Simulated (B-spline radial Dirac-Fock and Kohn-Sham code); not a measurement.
**Ionisation of each subshell: Mt⁸⁰⁺**

System: the Mt⁸⁰⁺ ion, [Ar] 3d10 4s1 (predicted ground configuration); nuclear rms radius 6.0196 fm (A = 277).

These are calculated numbers from a B-spline atomic structure program; the model is Dirac-Fock (average of configuration) total-energy differences with a finite nucleus, the Breit interaction including its frequency dependence, and self-energy and vacuum-polarisation corrections. Correlation energy is missing from these numbers. Energies are counted from the vacuum level. Subshells whose hole state is unreliable or did not converge are left out.

All terms are in eV, carry their sign (relaxation lowers the binding energy) and add up to the binding energy; ⟨r⟩ is the mean radius of the orbital in the initial state.

```tsv
subshell	−ε (Koopmans)	relaxation	Breit	self-energy	vacuum polarisation	binding energy	⟨r⟩ (bohr)
K (1s)	184871.8	-73.02	-881.78	-715.90	237.63	183438.7	0.010
L1 (2s)	41980.4	-26.53	-123.32	-134.92	44.89	41740.6	0.042
L2 (2p1/2)	40965.9	-30.56	-204.80	-27.40	10.23	40713.4	0.033
L3 (2p3/2)	31607.3	-21.29	-91.47	-12.78	-1.05	31480.7	0.046
M2 (3p1/2)	14798.6	-5.21	-47.69	-7.85	2.93	14740.8	0.102
M3 (3p3/2)	12431.8	-3.21	-20.72	-4.25	-0.30	12403.3	0.123
M4 (3d3/2)	11767.0	-4.86	-20.29	1.15	-0.34	11742.6	0.105
M5 (3d5/2)	11341.9	-4.07	-14.02	0.19	-0.30	11323.7	0.111
N1 (4s)	7565.1	-0.38	-10.50	-11.55	3.99	7546.7	0.218
```

For the deepest level, K (1s), the Breit terms make up -0.481 % of the binding energy, QED -0.261 % and orbital relaxation -0.040 %.

Going to the tabulated ground configuration of the next ion removes an electron from N1 (4s), computed at 7546.7 eV. NIST lists 7550 ± 150 eV as the ionisation energy of this species (theoretical), +3.34 eV from the computed value, within the stated uncertainty.
